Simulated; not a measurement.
`BC(O)O` + `BO` → `BOC(B)O` + H₂O  (substitution at a C–O bond)

Calculated with an electronic-structure code (gas phase, PBE0-D4/def2-TZVP geometries, no zero-point term in ΔE). CBS: MP2 limit from def2 TZ/QZ plus the TZ coupled-cluster correction, frozen cores. This one scheme is used for every species. DFT in def2-TZVPP. Each species was taken in one conformer, which may not be the lowest. Close contacts that the SMILES don't draw, and that count in the energies: O···B 1.66 Å in `BC(O)O`; B···O 1.72 Å in `BOC(B)O`.

`BC(O)O`:

Z-matrix (Å, degrees):
```
B
O 1 1.660
C 1 1.545 2 58.4
H 1 1.198 2 110.9 3 -111.3
H 1 1.193 2 109.5 3 112.4
H 2 0.964 1 109.3 3 100.8
O 3 1.348 1 121.9 2 99.2
H 3 1.091 1 122.3 2 -93.8
H 7 0.963 3 110.7 1 -158.6
```

`BO`:

Z-matrix (Å, degrees):
```
B
O 1 1.348
H 1 1.196 2 116.8
H 1 1.202 2 120.7 3 -180.0
H 2 0.961 1 113.5 3 180.0
```

`BOC(B)O`:

```xyz
11

B     1.396    0.893    0.238
O     0.517   -0.096    0.534
C    -0.500   -0.723   -0.418
B    -1.143   -0.309    0.937
O    -0.709   -0.005   -1.545
H     1.900    1.457    1.161
H     1.663    1.129   -0.904
H    -0.139   -1.738   -0.587
H    -1.670    0.760    0.998
H    -1.237   -1.113    1.814
H    -0.077   -0.253   -2.227
```

H₂O:

Z-matrix (Å, degrees):
```
O
H 1 0.960
H 1 0.960 2 105.1
```

CCSD(T)/CBS gives +4.4 kcal/mol.

Problem. Another level gave +5.6 kcal/mol. Which?
A. BLYP-D4/def2-TZVPP
B. HF/def2-TZVPP
C. revPBE/def2-TZVPP
D. PBE0/def2-TZVPP

Solution. A. BLYP-D4 5.6, HF/def2-TZVPP 4.0, PBE0 6.9, revPBE 8.2 kcal/mol.

Largest T1 diagnostic among the species: 0.014.

The D4 term adds −1.4 kcal/mol with B3LYP and −0.8 kcal/mol with PBE0; it sums over pairs of atoms, weighted by their polarisabilities, and B3LYP, whose exchange is more repulsive, gets the larger term. From PBE to PBE0 (25 % exact exchange), in def2-TZVPP and without D4, ΔE moves by −0.9 kcal/mol.

B3LYP here is the variant with VWN-RPA as its local correlation; programs differ in this.

CCSD(T)/CBS has its own doubt, a few kJ/mol and more with outer-core shells, so smaller differences from it don't rank the levels.

Wall-clock times of runs on species here (3 to 11 atoms): BLYP-D4/def2-TZVPP single point (4 runs), 0.2 to 2.2 s each; PBE0-D4/def2-TZVPP single point (4 runs), 0.2 to 2.7 s each; PBE0-D4/def2-TZVP relaxation (4 runs), 0.8 to 94 s each; CCSD(T)/def2-TZVPP single point (4 runs), 0.3 to 99 s each; PBE0-D4/def2-TZVP vibrational analysis (4 runs), 0.8 s to 1.9 min each. They ran on 2 to 4 threads of Arm Neoverse V1 (where recorded). Some hosts were shared with other jobs. The program was a development build.
